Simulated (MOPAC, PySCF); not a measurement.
[Ti(F)3(CH3)], neutral singlet in the gas phase. 

Cartesian coordinates (Å):
```xyz
8

Ti    -0.2258     0.1460     0.1045
F      0.5854     0.4900     1.6144
F     -1.0374    -1.4021     0.1281
F      0.8376     0.3101    -1.2732
C     -1.6830     1.5750    -0.1144
H     -2.2592     1.3678    -1.0420
H     -1.2017     2.5744    -0.1851
H     -2.3621     1.5459     0.7649
```
Charge 0, spin multiplicity 1.

All levels are single points at this geometry (BP86-D3(BJ)/def2-SVP); Pople sets use spherical d functions. Orbital energies aren't observables, and empty levels follow the basis.

HF/STO-3G in PySCF gives dipole (D) = 0.51.

Problem. Estimate the dipole (D) from each of these levels: TPSSh-D3(BJ)/def2-TZVP in PySCF; B3LYP/3-21G in PySCF; BP86/6-31G* (LANL2DZ on Ti) in PySCF; PBE/6-31G* (LANL2DZ on Ti) in PySCF; PM6 in MOPAC.

Solution. 
```tsv
level	dipole (D)
TPSSh-D3(BJ)/def2-TZVP in PySCF	1.48
B3LYP/3-21G in PySCF	1.07
BP86/6-31G* (LANL2DZ on Ti) in PySCF	1.31
PBE/6-31G* (LANL2DZ on Ti) in PySCF	1.30
PM6 in MOPAC	1.11
```
